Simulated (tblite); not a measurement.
Computed with GFN2-xTB (tblite): harmonic, unscaled wavenumbers at the GFN2-xTB geometry, gas phase. The method is semi-empirical: single wavenumbers can be off by several per cent or more. Modes of hydrogen on silicon can be 10 to 20 % off. One conformer each. Open shells enter through the occupations alone, without spin polarisation, and single modes of such species can be off by tens of per cent. Thermal functions are those of the rigid rotor and harmonic oscillator, without mixing of conformers.

Question: Order these by their zero-point energy, highest first (kcal/mol).
A. `N[Si@@H]1C=C(Cl)[Si]1Cl` [radical]
B. `COc1cccc(=O)cc1`
C. `O=CC/C(F)=C\O[SiH2]` [radical]
D. `[SiH3]C1=[C]CC1` [radical]
E. `N[Si@@H]1[C]=C(Cl)[Si@@H]1Cl` [radical]

Answer: B (86.4), C (55.7), D (54.4), A (36.2), E (33.7).

| SMILES | atoms | mass (u) | symmetry number | modes under 300 cm⁻¹ | ZPE (kcal/mol) | S translation (cal/(mol K)) | S rotation | S vibration | S spin | S | Cp |
| --- | --- | --- | --- | --- | --- | --- | --- | --- | --- | --- | --- |
| COc1cccc(=O)cc1 | 18 | 136.05 | 1 | 6 | 86.4 | 38.7 | 28.3 | 15.2 | 0.0 | 82.2 | 26.3 |
| O=CC/C(F)=C\O[SiH2] | 14 | 133.01 | 1 | 7 | 55.7 | 38.6 | 28.6 | 23.2 | 1.4 | 91.7 | 28.2 |
| [SiH3]C1=[C]CC1 | 12 | 83.03 | 1 | 3 | 54.4 | 37.2 | 24.9 | 8.4 | 1.4 | 71.8 | 18.3 |
| N[Si@@H]1C=C(Cl)[Si]1Cl | 11 | 167.93 | 1 | 7 | 36.2 | 39.3 | 29.2 | 18.5 | 1.4 | 88.4 | 28.5 |
| N[Si@@H]1[C]=C(Cl)[Si@@H]1Cl | 11 | 167.93 | 1 | 7 | 33.7 | 39.3 | 29.1 | 19.3 | 1.4 | 89.0 | 29.8 |

Entropies and Cp are for 200 K and 1 bar.

Cost: 5 timed runs behind this (GFN2-xTB harmonic vibrations; inputs of 11 to 18 atoms) took 0.24 to 0.77 s of wall time each (median 0.41 s), on one thread of various Arm Neoverse and Intel Xeon processors. The hosts were shared with other jobs, which can slow a run.
